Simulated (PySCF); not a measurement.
Np⁷⁹⁺: ionisation energy

Np⁷⁹⁺ [Ne] 3s2 3p2 (3P) → Np⁸⁰⁺ [Ne] 3s2 3p1 (2P), as a difference of total energies. Calculation: PySCF 2.14, in an uncontracted even-tempered set (16 s from 28 bohr⁻², ratio 2.5; 13 p from 37 bohr⁻², ratio 2.5; 4 d from 140 bohr⁻², ratio 2.7; 4 f from 210 bohr⁻², ratio 2.7); scalar relativity by spin-free X2C-1e. Correlated levels: outer shells: 1s2 frozen; virtual orbitals above 40 to 60 times the deepest correlated orbital energy dropped. The calculations carry no spin-orbit coupling.

```csv
method,ionisation energy (eV)
UHF,10981.4
LDA,10981.4
PBE,10983.6
PBE0,10983.4
r2SCAN,10984.6
M06,10983.2
B3LYP,10984.4
MP2 (outer shells),10982.2
SCS-MP2 (outer shells),10982.0
```

Spin-orbit coupling is strong in these open shells (close to jj coupling). The scalar numbers leave it out and a first-order estimate fails, so it can dominate the gap to the real levels.

Breit and QED terms and the two-electron picture change are absent.

For comparison: 11730 ± 140 eV (theoretical estimate listed by NIST; NIST Atomic Spectra Database, ionization energies).
